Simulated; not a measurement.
Reactions of CH$_{7}$ClSi$_{2}$ (`[SiH3][SiH2]CCl`).

Calculated with an electronic-structure code (gas phase, PBE0-D4/def2-TZVP geometries, no zero-point term in ΔE). CCSD(T)/CBS is the MP2 limit (def2-TZVPP, def2-QZVPP) plus CCSD(T) − MP2 in def2-TZVPP, frozen cores. This one scheme is used for every species. Functionals use def2-TZVPP. Elements past krypton have def2 core potentials. For Br, Te outer-core shells are correlated without core-valence functions, which leaves a few kJ/mol of doubt a bond. Scalar relativity is left out up to krypton. One conformer a species, not always the lowest.

```csv
reaction,HF/CBS(def2) (kJ/mol),PBE0-D4 (kJ/mol)
`[SiH3][SiH2]CCl` + PH₃ → `P[SiH2]CCl` + SiH₄,-22,-20
`[SiH3][SiH2]CCl` + `N[SiH2]F` → `F[SiH2]N[SiH2][SiH3]` + `CCl`,-70,-55
`[SiH3][SiH2]CCl` + H₂Te → `[SiH3][SiH2]C[TeH]` + HCl,-24,-42
`[SiH3][SiH2]CCl` + `CBC=S` → `CB(C=S)CCl` + `[SiH3][SiH3]`,-30,-20
`[SiH3][SiH2]CCl` + `O[SiH3]` → `[SiH3]O[SiH2][SiH3]` + `CCl`,-134,-102
`[SiH3][SiH2]CCl` + `CCN[SiH2]Cl` → `[SiH3][SiH2]N[SiH2]Cl` + `CCCCl`,-101,-94
`[SiH3][SiH2]CCl` + BH₃ → `BCCl` + `[SiH3][SiH3]`,-23,-24
`[SiH3][SiH2]CCl` + `OBO` → `OBO[SiH2][SiH3]` + `CCl`,-113,-84
`[SiH3][SiH2]CCl` + HBr → `ClC[SiH2]Br` + SiH₄,-111,-86
`[SiH3][SiH2]CCl` + `O[SiH2]F` → `F[SiH2]O[SiH2][SiH3]` + `CCl`,-133,-100
```

**Question.** Give the CCSD(T)/CBS values in the same order. (Estimate.)

**Answer.** The program gave: -24, -58, -51, -22, -108, -100, -18, -91, -96, -107 kJ/mol.

Largest T1 diagnostic: 0.019, for `CBC=S`.

Wall times of runs on species here (2 to 13 atoms): PBE0-D4/def2-TZVPP single point (26 runs), 0.2 to 8 s each; PBE0-D4/def2-TZVP relaxation (26 runs), 0.65 s to 3.1 min each; MP2/def2-QZVPP single point (18 runs), 4.3 to 43 s each; PBE0-D4/def2-TZVP vibrational analysis (20 runs), 1.5 s to 6.3 min each. They ran on 2 to 4 threads of various AMD EPYC, Arm Neoverse and Intel Xeon processors (where recorded). Some hosts were shared, so the times are rough. The program was a development build.
